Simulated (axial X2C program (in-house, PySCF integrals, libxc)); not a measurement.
**Potential curves of FrS, with spin–orbit coupling**

Computed with an axial X2C code built on PySCF integrals. Two-component (2c) means X2C with spin–orbit coupling and atomic mean-field two-electron Coulomb and Gaunt terms. Basis: Fr dyall-cv3z [16s18p12d6f1g], S dyall-av3z [9s8p3d2f] (cores contracted in-house); Gaussian nuclei, density fitting, unrestricted open shells. Masses: Fr 223.020 u, S 31.972 u.

State: Ω = 3/2 (⟨Sz⟩ = 0.50, ⟨Lz⟩ = 1.00 at HF). Energies in cm⁻¹ from the fragments at the same level (Fr + S). Fits are polynomials in 1 − R0/R over 0.85 to 1.23 times the lowest point R0.

```tsv
R (Å)	CCSD(T)	MP2	PBE0
2.7109		-15988	-17437
2.8356	-17959	-18385	-19573
2.9290	-19065	-19435	-20467
3.0225	-19689	-20009	-20916
3.1160	-19944	-20221	-21026
3.2251	-19895	-20127	-20839
3.3341	-19573	-19768	-20411
3.4743	-18890	-19044	-19624
3.6457		-17917	-18454
```

Correlated methods: 15 electrons correlated (number of frozen shells: Fr 5 s, 4 p, 3 d, 1 f; S 2 s, 1 p), 295 virtual spin orbitals or spinors in MP2.

The state is one determinant whose occupation by symmetry is held fixed; it was picked as the lowest of a PBE0 search that is not exhaustive. De is counted from the lowest determinant-based energies of the atoms at the same level, without counterpoise correction. Density functionals use the spin component along the axis (collinear). CCSD and (T) use frozen natural virtuals with an MP2 correction for the truncation; (T) itself is uncorrected, so its De runs slightly low. The 2c atoms are single determinants rather than J levels; their spin–orbit lowering is only partly caught, and De is too large by that part. This holds for PBE0. Other states lie close and PBE0, whose exact exchange favours high spin, may order them wrongly; the determinant shown need not be the ground state. The nearest other 2c determinant of the search, Ω = 1/2, lies 0.05 eV up at the distance of the search. Without a current term, density functionals place determinants with orbital angular momentum somewhat too high. Coupled cluster ran on the points near the minimum only. MP2 and coupled cluster on one determinant become unreliable at the stretched end.

**Question.** What are Re, ωe and De at the CCSD(T) level?

**Answer.** At CCSD(T), 2c: Re = 3.153 Å, ωe ≈ 185 cm⁻¹, De = 2.48 eV to Fr + S; Be follows as 0.0607 cm⁻¹.

**Question.** What are Re, ωe and De at the MP2 level?

**Answer.** At MP2, 2c: Re = 3.138 Å, ωe ≈ 187 cm⁻¹, De = 2.51 eV to Fr + S; Be follows as 0.0612 cm⁻¹.

**Question.** What are Re, ωe and De at the PBE0 level?

**Answer.** At PBE0, 2c: Re = 3.105 Å, ωe ≈ 189 cm⁻¹, De = 2.61 eV to Fr + S; Be follows as 0.0625 cm⁻¹.

Run times: 3 timed runs behind this (inputs of 2 atoms) took 24 to 66 s of wall time each, on one thread of Arm Neoverse V1. The hosts were shared, so the times are rough.
